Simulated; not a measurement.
Values are calculated unless marked as measured or tabulated.
Charge is removed step by step from the 4s1/2 level of neutral lawrencium, starting from [Rn] 5f14 7s2 7p1. Code: a radial shooting solver on a logarithmic mesh with Libxc functionals. Model: Dirac Kohn-Sham, PBE, spin-unpolarised, spherical densities, finite nucleus; open shells fill j = l - 1/2 first; Fermi nuclear charge, rms radius 5.95 fm (estimated from 0.836 A^(1/3) + 0.57 fm).

| removed (e) | E - E(0) (eV) | eigenvalue (eV) | E minus straight line (eV) |
|---|---|---|---|
| 0 | 0.000 | -2117.9 | 0.000 |
| 0.125 | 265.07 | -2123.2 | -2.333 |
| 0.25 | 530.79 | -2128.4 | -4.012 |
| 0.375 | 797.17 | -2133.7 | -5.030 |
| 0.5 | 1064.2 | -2139.1 | -5.380 |
| 0.625 | 1331.9 | -2144.5 | -5.058 |
| 0.75 | 1600.3 | -2149.9 | -4.058 |
| 0.875 | 1869.4 | -2155.4 | -2.373 |
| 1 | 2139.2 | -2161.0 | 0.000 |

Removing the whole electron costs 2139.2 eV by Delta-SCF, against 2117.9 eV from minus the eigenvalue at the starting occupation. Slater's transition state (half an electron removed) gives 2139.1 eV. Integrating minus the eigenvalue over the occupation (Janak's theorem) gives 2139.2 eV. The mean slope of the eigenvalue, de/dn, is 43.0 eV per electron.

Cost: 9 timed runs behind this needed 0.23 to 0.24 s of wall time each (median 0.23 s), on one thread (processor not recorded).
